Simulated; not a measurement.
Species: the erbium ion Er4+. Configuration: [Kr] 4d10 4f10 5s2 5p5 5d1 (not the ground configuration). Calculated with a radial shooting solver on a logarithmic mesh with Libxc functionals: scalar-relativistic Kohn-Sham, PBEsol, spin-unpolarised, spherical densities, point nucleus.

Local quantities along the radius. ELF = 1/(1 + alpha^2) is the electron localisation function; alpha = (tau - tau_W)/tau_unif compares the Pauli kinetic energy density with that of the uniform gas; 4 pi r^2 rho is in e/bohr. tau is taken from the large components.

r (bohr),ELF,alpha,4 pi r^2 rho
0.001133,0.999,0.02402,6.497
0.001499,0.999,0.02535,10.05
0.001999,0.999,0.02772,15.46
0.002666,0.999,0.03162,23.26
0.003556,0.999,0.03804,33.95
0.004705,0.998,0.04854,47.17
0.006275,0.995,0.06773,62.78
0.00837,0.989,0.1049,78.00
0.01116,0.967,0.1841,88.84
0.01477,0.885,0.3601,91.49
0.0197,0.632,0.7629,86.32
0.02628,0.361,1.331,81.09
0.03505,0.375,1.291,88.15
0.04637,0.613,0.7942,108.3
0.06185,0.744,0.5873,122.5
0.08249,0.591,0.8315,110.2
0.11,0.344,1.382,93.12
0.1456,0.527,0.9481,102.7
0.1942,0.736,0.5995,106.3
0.259,0.476,1.048,69.96
0.3454,0.273,1.634,50.00
0.457,0.667,0.7073,59.46
0.6095,0.659,0.7186,47.17
0.8129,0.367,1.314,24.06
1.084,0.396,1.236,13.87
1.435,0.574,0.8616,8.258
1.913,0.382,1.272,3.035
2.552,0.064,3.830,0.6150
3.404,0.004,15.79,0.07287
4.504,0.000,78.28,0.004838

On this mesh the ELF has minima near r = 0.030, 0.11, 0.30, 0.94 bohr, which separate the shells, and maxima near 0.062 (0.74), 0.19 (0.74), 0.53 (0.72), 1.4 (0.57).

Timing: the calculation behind this took 0.26 s of wall time on one thread (processor not recorded).
